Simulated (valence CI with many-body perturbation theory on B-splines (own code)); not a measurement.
Rn XLV: one-electron terms

Method: valence CI with perturbative core correlation (CI+MBPT): six valence electrons over a frozen Dirac-Fock core [Kr], radial functions for each j: 7 s, 7 p, 8 d, 6 f, 4 g, 1 h, with the one-electron correlation potential Σ1, the two-electron term Σ2, the three-electron term Σ3, Breit, model QED; selected CI, second order for the rest, scaled by the run's own slope (own B-spline code, finite nucleus).

The last digits are not significant, and no measured levels were compared; by estimate large intervals hold to a few tenths of a per cent, small ones and those within an open d or f shell to about a per cent. Among the levels kept, up to 700 cm⁻¹ of a level comes from second order outside the variational space, and about a tenth of that is noise between levels of different J, which matters for small intervals. The list stops below the first excitations out of the core. Only levels of the ground parity were solved; by the run's estimate the other parity begins above the list, which can be wrong where configurations are misplaced.

These are the spectroscopic orbitals of the CI (the correlating ones are not listed), shaped by the core and the other valence electrons. h is the expectation value of the core's Dirac-Fock operator, without the valence repulsion; Σ1 is computed up to l = 3 at one energy for each symmetry, that of its lowest orbital but kept below the first core excitation, so for empty shells it is not the orbital's own correlation shift; Breit and QED include the response of the core, and the two lowest orbitals of each symmetry also the frequency dependence of Breit exchange, which makes a step in that column.

| Orbital | h (hartree) | Σ1 (cm⁻¹) | Breit (cm⁻¹) | QED (cm⁻¹) | ⟨r⟩ (bohr) |
| --- | --- | --- | --- | --- | --- |
| 5s1/2 | -68.213 | -11771 | 9082 | 6904 | 0.5818 |
| 6s1/2 | -44.612 | -4735 | 4855 | 3748 | 0.8895 |
| 7s1/2 | -31.482 | -2478 | 2827 | 2227 | 1.266 |
| 5p1/2 | -65.785 | -12013 | 13860 | 511 | 0.5860 |
| 6p1/2 | -43.292 | -4977 | 7590 | 289 | 0.8996 |
| 7p1/2 | -30.686 | -2643 | 4463 | 175 | 1.283 |
| 5p3/2 | -62.422 | -10074 | 7490 | 986 | 0.6205 |
| 6p3/2 | -41.494 | -4371 | 4201 | 559 | 0.9403 |
| 7p3/2 | -29.61 | -2368 | 2819 | 340 | 1.331 |
| 4d3/2 | -98.21 | -24133 | 15417 | -1292 | 0.3414 |
| 5d3/2 | -58.716 | -11407 | 6679 | -455 | 0.6156 |
| 6d3/2 | -39.462 | -5247 | 3606 | -237 | 0.9521 |
| 4d5/2 | -96.607 | -22937 | 9494 | -488 | 0.3485 |
| 5d5/2 | -57.999 | -11157 | 4211 | -120 | 0.6241 |
| 6d5/2 | -39.071 | -5112 | 2297 | -57.6 | 0.9624 |
| 4f5/2 | -87.539 | -48495 | 4905 | -1189 | 0.3187 |
| 5f5/2 | -54.076 | -11068 | 2234 | -430 | 0.6110 |
| 4f7/2 | -87.08 | -41560 | 1261 | -867 | 0.3216 |
| 5f7/2 | -53.862 | -10630 | 724 | -291 | 0.6141 |
| 5g7/2 | -50.929 |  | -93.1 | -195 | 0.5722 |
| 5g9/2 | -50.853 |  | -466 | -139 | 0.5736 |

Among the shells of the start configuration 4d6, Σ1 is largest in size for 4d3/2, where it is 0.11 % of h.

Lowest root of each symmetry, sizes in configuration state functions:

```csv
J,Parity,Roots,Reference,Variational,Second order,Change by selected CI (cm⁻¹),Change by second order (cm⁻¹)
0,even,5,76,27078,566830,-16408,-41
1,even,4,168,32978,1411912,-13961,-121
2,even,8,273,33419,2155489,-14402,-494
3,even,6,300,31750,2637323,-13134,-469
4,even,7,321,32690,2805473,-13509,-604
5,even,2,272,29802,2246861,-14348,-428
6,even,2,232,30358,1967920,-14347,-254
```

The run behind this took 17 min (wall time) on one thread of Intel Xeon at 2.3 GHz. The host was shared with other jobs.
